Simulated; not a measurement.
Consider the cleavage of the Si–Al bond: `C[SiH2][Al]([F])[SiH3]` + `O[SiH](Br)O[SiH3]` → `[SiH3]O[SiH](Br)O[SiH3]` + `C[SiH2][AlH][F]`.

Gas-phase electronic energies from the program, PBE0-D4/def2-TZVP geometries. CCSD(T)/CBS is the MP2 limit (def2-TZVPP, def2-QZVPP) plus CCSD(T) − MP2 in def2-TZVPP, frozen cores. Functionals use def2-TZVPP. For Br outer-core shells are correlated without core-valence functions, which leaves a few kJ/mol of doubt a bond. Scalar relativity is left out up to krypton. Each species was taken in one conformer, which may not be the lowest.

| species | B2PLYP energy (Eh) |
| --- | --- |
| `C[SiH2][Al]([F])[SiH3]` | -963.88143 |
| `O[SiH](Br)O[SiH3]` | -3306.16241 |
| `[SiH3]O[SiH](Br)O[SiH3]` | -3596.78244 |
| `C[SiH2][AlH][F]` | -673.29919 |

Task: Work out ΔE.

Result: ΔE = (-3596.78244) + (-673.29919) − (-963.88143) − (-3306.16241) = -0.03779 Eh = -99.2 kJ/mol. CCSD(T)/CBS gives -97.5 kJ/mol.

Largest T1 diagnostic among the species: 0.013.

The D4 term adds −5.8 kJ/mol with B3LYP and −3.3 kJ/mol with PBE0; it sums over pairs of atoms, weighted by their polarisabilities, and B3LYP, whose exchange is more repulsive, gets the larger term. From PBE to PBE0 (25 % exact exchange), in def2-TZVPP and without D4, ΔE moves by −9.9 kJ/mol. In def2-TZVPP, CCSD(T) changes the Hartree–Fock value by +25.9 kJ/mol (the triples alone add +3.5 kJ/mol) and MP2 changes it by +16.7 kJ/mol.

B3LYP here is the variant with VWN-RPA as its local correlation; programs differ in this.

Wall-clock times of runs on species here (10 to 13 atoms): PBE0-D4/def2-TZVPP single point (4 runs), 2 to 4.5 s each on 2 to 4 threads, plus one NVIDIA H100 GPU for one of the runs; PBE0-D4/def2-TZVP vibrational analysis (2 runs), 2.8 to 3 min each on 2 to 4 threads. They ran on various AMD EPYC and Arm Neoverse processors. The hosts and some GPUs were shared with other jobs. The program was a development build.
